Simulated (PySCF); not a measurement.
C8H9 (doublet state).
Geometry (GFN2-xTB, Å), atoms numbered from 1 in this order:
```xyz
17
C8H9 angstrom
C      3.5579   -0.6843    0.8024
C      2.3964   -0.3697    0.1899
C      1.3652   -0.0854   -0.4034
C      0.0894    0.2585   -0.9825
C     -0.9641    0.3559    0.1148
C     -0.7823    1.4809    1.0921
C     -1.9339   -0.5037    0.1854
C     -2.9029   -1.3630    0.2286
H      3.8846   -1.7063    0.8697
H      4.1742    0.0815    1.2385
H     -0.2053   -0.5013   -1.7115
H      0.1634    1.2284   -1.4875
H     -0.8549    2.4403    0.5785
H     -1.5388    1.4415    1.8716
H      0.2052    1.4160    1.5487
H     -2.8227   -2.2828    0.7873
H     -3.8384   -1.1944   -0.2830
```

The hyperfine couplings belong to this conformer and change with its torsions.

Identity: `[CH2]C#CCC(C)=C=C` [radical].

The calculation used UKS B3LYP, pcH-1 on C H, non-relativistic, mean-field spin-orbit, GIAO in PySCF 2.14.0. Isolated species at its GFN2-xTB geometry (one conformer only). Couplings are sensitive to structure, and on GFN2-xTB geometries they can be far from those on DFT ones.

Count the α and β electrons and give S(S+1).

Nα = 29, Nβ = 28 (57 in all), and S(S+1) = 0.75 for S = 1/2.

Mulliken spin populations, one withheld:

| atom | bound to | population |
| --- | --- | --- |
| C1 | C2, H9, H10 | +0.7786 |
| C2 | C1, C3 | -0.2628 |
| C3 | C2, C4 | ? |
| C4 | C3, C5, H11, H12 | -0.0419 |
| C5 | C4, C6, C7 | +0.0233 |
| C6 | C5, H13, H14, H15 | -0.0006 |
| C7 | C5, C8 | +0.0046 |
| C8 | C7, H16, H17 | +0.0116 |
| H9 | C1 | -0.0350 |
| H10 | C1 | -0.0349 |
| H11 | C4 | +0.0071 |
| H12 | C4 | +0.0115 |
| H13 | C6 | +0.0001 |
| H14 | C6 | 0.0000 |
| H15 | C6 | -0.0007 |
| H16 | C8 | +0.0006 |
| H17 | C8 | 0.0000 |

Complete the table.

The populations add up to Nα − Nβ = 1, and the others sum to 0.4615, so C3 holds +0.539.

How is the spin shared among the elements?

Carbon +1.05, hydrogen -0.05. The positive populations sum to 1.38, the negative ones to -0.38.

With ⟨S²⟩ = 0.7683, find the sum of squared α–β overlaps and estimate the admixture of higher spin.

Σ|⟨iα|jβ⟩|² over occupied orbitals = Nβ − [⟨S²⟩ − S(S+1)] = 28 − 0.0183 = 27.9817. If the quartet state (S + 1) were the only admixture, its weight would be 0.0183/(2S + 2) = 0.61 %. For Kohn–Sham this describes the determinant of the orbitals, not the true wave function.

What Fermi-contact NMR shifts do the couplings of C3, C4, C5, C6, C7, C8, H9 imply at 200 K (Curie law, g = gₑ)?

δ = a_FC·h·gₑ μB S(S+1)/(3 g_N μN kT), with k/h = 20836.6 MHz/K:

```csv
nuclei,isotope,a_FC (MHz),g_N,contact shift (ppm)
C3,13C,48.11,1.4048,+7553
C4,13C,-17.71,1.4048,-2780
C5,13C,42.92,1.4048,+6739
C6,13C,-0.75,1.4048,-118
C7,13C,0.50,1.4048,+78
C8,13C,0.77,1.4048,+120
H9,1H,-51.79,5.5857,-2045
```

All at the stated temperature.

H9 and H10 aren't averaged: C1 is flat or nearly so (angle sum 360°), and its turn about the short C1–C2 bond (1.35 Å) is taken as slow. H16 and H17 aren't averaged: C8 is flat or nearly so (angle sum 360°), and its turn about the short C8–C7 bond (1.30 Å) is taken as slow.

The PySCF run behind this (17 atoms in its input) needed 2.8 min on one thread of AMD EPYC, with a peak memory of 0.96 GiB. The host was shared with other jobs.
